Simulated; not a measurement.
Values are calculated unless marked as measured or tabulated.
Correlation energies from several functionals, in hartree. Species: Ge9+ [Ar] 3d5; O7+ 1s1; Rg [Rn] 5f14 6d10 7s1; B+ [He] 2s2. Code: a radial shooting solver on a logarithmic mesh with Libxc functionals. Model: non-relativistic Kohn-Sham, exchange-only LDA, spin-polarised, spherical densities, point nucleus. Every spin shell is full or empty, so the densities are truly spherical. Functionals are evaluated on that one density, not self-consistently.

| functional | Ge9+ | O7+ | Rg | B+ |
|---|---|---|---|---|
| PW92 | -2.2319 | -0.046722 | -12.082 | -0.25107 |
| VWN5 | -2.2427 | -0.046646 | -12.129 | -0.25203 |
| PZ | -2.2194 | -0.047065 | -12.099 | -0.25087 |
| Wigner | -1.1628 | 0 | -6.0189 | -0.19320 |
| LYP | -1.1176 | 0 | -6.1961 | -0.10672 |
| PW91 | -1.2142 | -0.0089114 | -7.8438 | -0.10208 |
| OP (B88) | -1.0972 | 0 | -6.1156 | -0.11195 |
| SCAN | -1.0850 | 0 | -7.4009 | -0.090803 |
| r2SCAN | -1.0952 | 0 | -7.3993 | -0.091039 |

Run times: 4 timed runs behind this needed 0.07 to 0.53 s of wall time each, on one thread of Arm Neoverse N1. The hosts were shared with other jobs.
